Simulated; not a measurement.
Program: an electronic-structure code. Geometries: PBE0-D4/def2-TZVP. ΔE: electronic, gas phase. CCSD(T)/CBS adds triple-zeta CCSD(T) − MP2 to the extrapolated MP2 energy (def2 sets, frozen cores). DFT in def2-TZVPP. B3LYP here is the variant with VWN-RPA as its local correlation; programs differ in this. def2 core potentials past Kr. For Ga, Sb outer-core shells are correlated without core-valence functions, which leaves a few kJ/mol of doubt a bond. Scalar relativity is left out up to krypton. Each species was taken in one conformer, which may not be the lowest.

Reaction (substitution at a C–Sb bond): `[CH3][Sb]([CH3])[OH]` + `O[CH2][GaH2]` → `CO[CH2][GaH2]` + `[CH3][SbH][OH]`

`[CH3][Sb]([CH3])[OH]`:

Z-matrix (Å, degrees):
```
C
Sb 1 2.144
H 1 1.092 2 110.1
H 1 1.091 2 108.1 3 -119.8
H 1 1.090 2 110.3 3 120.4
C 2 2.144 1 93.7 3 64.2
O 2 1.980 1 93.5 3 158.0
H 6 1.091 2 108.1 1 55.5
H 6 1.090 2 110.3 1 175.3
H 6 1.092 2 110.1 1 -64.3
H 7 0.960 2 110.9 1 133.1
```

`O[CH2][GaH2]`:

Z-matrix (Å, degrees):
```
C
Ga 1 1.994
O 1 1.431 2 100.1
H 1 1.096 2 112.8 3 -118.5
H 1 1.096 2 112.7 3 118.4
H 2 1.572 1 119.9 3 -88.1
H 2 1.572 1 119.9 3 88.1
H 3 0.960 1 109.4 2 179.7
```

`CO[CH2][GaH2]`:

```xyz
11

C     0.266   -0.052    1.797
O    -0.418   -0.005    0.574
C     0.450    0.004   -0.549
Ga   -0.896    0.072   -2.016
H    -0.477   -0.055    2.596
H     0.880   -0.961    1.873
H     0.922    0.821    1.918
H     1.077   -0.898   -0.562
H     1.117    0.877   -0.517
H    -1.468    1.460   -2.481
H    -1.453   -1.262   -2.632
```

`[CH3][SbH][OH]`:

Cartesian coordinates in Å:
```
C 0.004 -0.305 1.152
Sb -0.831 0.656 -0.571
O 0.863 0.547 -1.584
H -0.787 -0.770 1.741
H 0.528 0.429 1.764
H 0.704 -1.067 0.809
H -1.461 -0.821 -1.187
H 0.980 1.332 -2.125
```

```csv
level,ΔE (kJ/mol)
r2SCAN-D4,65.5
ωB97M-V,66.6
PBE0,64.2
B3LYP,59.4
```

What does CCSD(T)/CBS give? (Estimate.)

Computed: +74.7 kJ/mol. The listed levels differ from it by -9.2, -8.1, -10.5, -15.3 kJ/mol.

Largest T1 diagnostic among the species: 0.013.

In def2-TZVPP, CCSD(T) changes the Hartree–Fock value by +14.6 kJ/mol (the triples alone add +1.3 kJ/mol) and MP2 changes it by +23.4 kJ/mol.

CCSD(T)/CBS has its own doubt, a few kJ/mol and more with outer-core shells, so smaller differences from it don't rank the levels.

Wall-clock times of runs on species here (8 to 11 atoms): PBE0-D4/def2-TZVPP single point (4 runs), 1.9 to 2.9 s each; r2SCAN-D4/def2-TZVPP single point (4 runs), 2.7 to 4.7 s each; B97M-V/def2-TZVPP single point (3 runs), 5 to 9.5 s each; PBE0-D4/def2-TZVP relaxation (4 runs), 20 to 36 s each; PBE0-D4/def2-TZVP vibrational analysis (3 runs), 64 s to 2.3 min each; CCSD(T)/def2-TZVPP single point (4 runs), 33 s to 2.7 min each. They ran on 2 to 4 threads of various Arm Neoverse and Intel Xeon processors. The hosts were shared, so the times are rough. The program was a development build.
